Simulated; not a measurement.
Reactions of `OCBF`.

Gas-phase electronic energies from the program, PBE0-D4/def2-TZVP geometries. CBS: MP2 limit from def2 TZ/QZ plus the TZ coupled-cluster correction, frozen cores. Small cases extrapolate CCSD(T) itself. Functionals use def2-TZVPP. B3LYP here is the variant with VWN-RPA as its local correlation; programs differ in this. One conformer a species, not always the lowest.

| reaction | r2SCAN-D4 (kJ/mol) | B3LYP-D4 (kJ/mol) | MP2/CBS(def2) (kJ/mol) |
| --- | --- | --- | --- |
| `OCBF` + `CC(=O)O` → `CC(=O)OBF` + CH₃OH | -106 | -110 | -111 |
| `OCBF` + `CCO` → `CCOBF` + CH₃OH | -151 | -153 | -153 |
| `OCBF` + H₂ → `CBF` + H₂O | -123 | -122 | -134 |
| `OCBF` + CH₄ → `CBCO` + H–F | 151 | 152 | 140 |
| `OCBF` + `OCS` → `FBOCS` + CH₃OH | -152 | -155 | -153 |
| `OCBF` + `N[SiH3]` → `FBN[SiH3]` + CH₃OH | -128 | -131 | -132 |
| `OCBF` + H₂S → `FBS` + CH₃OH | -78 | -75 | -79 |
| `OCBF` + `OCO` → `OCOCO` + `BF` | 50 | 47 | 50 |
| `OCBF` + `BO` → `OBCO` + `BF` | 1 | 0 | -3 |
| `OCBF` + `C=N` → `C=NBF` + CH₃OH | -91 | -93 | -86 |

(1) Give the CCSD(T)/CBS values in the same order. (Estimate.)

Largest T1 diagnostic: 0.015, for `CC(=O)OBF`.

Extrapolated directly: `OCBF` + H₂ → `CBF` + H₂O; `OCBF` + H₂S → `FBS` + CH₃OH.

## Answers

(1) Computed: -110, -151, -130, 143, -151, -130, -75, 48, -2, -82 kJ/mol.

Wall times of runs on species here (2 to 11 atoms): PBE0-D4/def2-TZVPP single point (25 runs), 0.05 to 6 s each; PBE0-D4/def2-TZVP vibrational analysis (22 runs), 0.15 s to 5.4 min each. They ran on 2 to 4 threads of various AMD EPYC, Arm Neoverse and Intel Xeon processors (where recorded). Some hosts were shared, so the times are rough. The program was a development build.
